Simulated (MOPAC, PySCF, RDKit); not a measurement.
The same groups moved round the core (benzothiophene fluoro+silyl). Isolated molecules, 0 K electronic values unless said otherwise. Strings in code marks are SMILES.

Quantity: electronic energy of isomers of C8H7FSSi relative to `Fc1c([SiH3])ccc2sccc12`, in eV. Semi-empirical values (MOPAC) are differences of heats of formation. Force-field values (RDKit) are differences of steric energies, which aren't made for comparing isomers with other bonds.

Level 1: B3LYP/6-311+G** // PBE-D3(BJ)/def2-SVP (PySCF)
Level 2: frozen-core MP2/6-31G* // PBE-D3(BJ)/def2-SVP (PySCF)
Level 3: AM1 // PBE-D3(BJ)/def2-SVP (MOPAC)
Level 4: MMFF94, relaxed from the DFT geometry (RDKit)

```tsv
species	level 1	level 2	level 3	level 4
`Fc1cc([SiH3])c2ccsc2c1`	0.076	0.098	-0.136	-0.072
`Fc1cc([SiH3])cc2ccsc12`	0.098	0.123	-0.114	0.52
`Fc1cc2c([SiH3])cccc2s1`	0.310	0.356	0.056	0.156
`Fc1c([SiH3])sc2ccccc12`	0.027	0.064	-0.212	-0.248
`Fc1cc([SiH3])c2sccc2c1`	0.073	0.081	-0.195	-0.089
`Fc1cc2ccsc2cc1[SiH3]`	-0.004	-0.002	-0.026	-0.343
`Fc1cc2cc([SiH3])ccc2s1`	0.311	0.385	0.001	0.268
`Fc1c([SiH3])ccc2ccsc12`	0.028	0.011	0.050	0.054
`Fc1cc2cccc([SiH3])c2s1`	0.315	0.347	0.000	0.072
`Fc1cc([SiH3])cc2sccc12`	0.062	0.103	-0.162	0.45
`Fc1ccc([SiH3])c2ccsc12`	0.091	0.088	-0.069	0.49
`Fc1cc2sccc2cc1[SiH3]`	0.007	0.011	-0.028	-0.404
```
